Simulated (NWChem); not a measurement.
Species: Al2H2Br4; SMILES of its parts [Br][AlH][Br].[Br][AlH][Br]

```xyz
8

Al     0.0000     1.2871     0.0000
Al     0.0000    -1.2871     0.0000
H      0.0000     0.0000     1.1645
Br     1.9851     2.3194     0.0000
Br    -1.9851     2.3194     0.0000
H      0.0000     0.0000    -1.1645
Br     1.9851    -2.3194     0.0000
Br    -1.9851    -2.3194     0.0000
```
Atoms are numbered in this order, from 1.

Program: NWChem. Pople sets run with spherical d functions. All runs use the structure optimised with PBE0/def2-SVP. Not confirmed as a minimum by frequencies. GIAO values for the isolated, static molecule; σ is the absolute isotropic shielding, δ = σ(reference) − σ with the isolated reference molecule computed at the same levels (1H: tetramethylsilane). Spin-orbit effects, on the heavy nuclei and on their neighbours, are missing.

For level B3LYP/6-31G*:

* **σ Al1 (ppm)**: 498.2
* **δ H3 (ppm)**: 4.86

Q: How do the values read with level PBE0/pcSseg-1 instead?

A: The σ Al1 (ppm) is 451.8. The δ H3 (ppm) is 4.98.
